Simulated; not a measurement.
A set of 12 reactions (substitution), with CCSD(T)/CBS values in kJ/mol:

| reaction | ΔE |
| --- | --- |
| `NC(S)C[SiH3]` + `SSS` → `[SiH3]CSSS` + `NCS` | 9.0 |
| `O=C(CC(=O)C(F)(F)F)c1ccccc1` + `C[SiH2][NH][GeH3]` → `C[SiH2][N]([GeH3])c1ccccc1` + `O=CCC(=O)C(F)(F)F` | 51.5 |
| `[CH3][AlH][Br]` + `CSC(O)=S` → `COC(=S)SC` + `[AlH2][Br]` | 93.4 |
| `[SiH3]/N=[CH]\[SnH3]` + `[OH][AlH2]` → `[AlH2][O]/C=N\[SiH3]` + `[SnH4]` | -11.8 |
| `CNB(C)Cl` + `[NH]=[Ta]([NH2])([NH2])[NH2]` → `C[N]=[Ta]([NH2])([NH2])[NH2]` + `CNBCl` | 65.8 |
| `N=C([SiH3])CI` + H–F → `FCI` + `N=C[SiH3]` | 87.8 |
| `[AlH2][CH2][InH2]` + CH₃OH → `CO[CH2][AlH2]` + `[InH3]` | 113.8 |
| `C=CC(=C)CF` + `C1=CN1` → `C=CN1C=C1` + `C=CCF` | 33.9 |
| `[SiH3]C[SeH]` + CH₃SH → `CSC[SeH]` + SiH₄ | 35.1 |
| `O=[CH][SnH3]` + `OC=S` → `O=COC=S` + `[SnH4]` | -38.3 |
| `CBCOC` + `[SH][In]([Cl])[Cl]` → `C[S][In]([Cl])[Cl]` + `BCOC` | 70.3 |
| `FBOCF` + `NB(N)O` → `NB(O)NCF` + `OBF` | -29.1 |

Program: an electronic-structure code. Geometries: PBE0-D4/def2-TZVP. ΔE: electronic, gas phase. CBS: MP2 limit from def2 TZ/QZ plus the TZ coupled-cluster correction, frozen cores. This one scheme is used for every species. Double bonds are as drawn, so ΔE can hold a change between cis and trans. DFT in def2-TZVPP. B3LYP here is the variant with VWN-RPA as its local correlation; programs differ in this. Elements past krypton have def2 core potentials. For Br, Ge, I, In, Se, Sn, Ta outer-core shells are correlated without core-valence functions, which leaves a few kJ/mol of doubt a bond. Scalar relativity is left out up to krypton. Each species was taken in one conformer, which may not be the lowest.

(1) Give the mean, mean absolute and largest difference (level minus CCSD(T)/CBS, kJ/mol) for: PBE-D4, r2SCAN-D4, PBE0-D4, B3LYP-D4, ωB97X-V, ωB97M-V, B2PLYP, r2SCAN, PBE0, HF/def2-TZVPP, SCS-MP2/def2-TZVPP, CCSD(T)/def2-TZVPP, HF/def2-QZVPP, MP2/CBS(def2). (An estimate is asked.)

The largest T1 diagnostic in the set is 0.018, for `[NH]=[Ta]([NH2])([NH2])[NH2]` (customary mark 0.02).

CCSD(T)/CBS is a level of theory with its own doubt, and the functionals carry their triple-zeta basis error, so these figures describe this set and don't rank the functionals.

Results:

(1) Computed: 
| level | mean | mean absolute | largest |
| --- | --- | --- | --- |
| PBE-D4 | -6.0 | 6.2 | -15.2 |
| r2SCAN-D4 | -4.2 | 5.9 | -18.1 |
| PBE0-D4 | -4.6 | 5.2 | -16.6 |
| B3LYP-D4 | -6.7 | 6.7 | -19.7 |
| ωB97X-V | -6.6 | 7.4 | -21.1 |
| ωB97M-V | -3.9 | 5.9 | -16.5 |
| B2PLYP | -4.8 | 6.3 | -19.3 |
| r2SCAN | -4.1 | 6.4 | -20.0 |
| PBE0 | -4.3 | 6.6 | -19.6 |
| HF/def2-TZVPP | -8.1 | 14.8 | -38.9 |
| SCS-MP2/def2-TZVPP | -3.4 | 3.7 | -10.1 |
| CCSD(T)/def2-TZVPP | -2.4 | 3.6 | -8.6 |
| HF/def2-QZVPP | -7.8 | 14.7 | -39.0 |
| MP2/CBS(def2) | 1.7 | 4.1 | 15.9 |

Wall times of runs on species here (2 to 23 atoms): PBE-D4/def2-TZVPP single point (47 runs), 0.2 to 12 s each on 2 to 11 threads, plus one NVIDIA H100 GPU for 6 of the runs; B97M-V/def2-TZVPP single point (37 runs), 0.45 to 17 s each on 2 to 11 threads, plus one NVIDIA H100 GPU for 4 of the runs; CCSD(T)/def2-QZVPP single point (13 runs), 0.75 to 87 s each on 2 to 4 threads, plus one NVIDIA H100 GPU for 5 of the runs; PBE0-D4/def2-TZVP vibrational analysis (35 runs), 1.2 s to 3.6 min each on 2 to 4 threads, plus one NVIDIA H100 GPU for 2 of the runs. They ran on various AMD EPYC, Arm Neoverse and Intel Xeon processors (where recorded). Some hosts and some GPUs were shared, so the times are rough. The program was a development build.
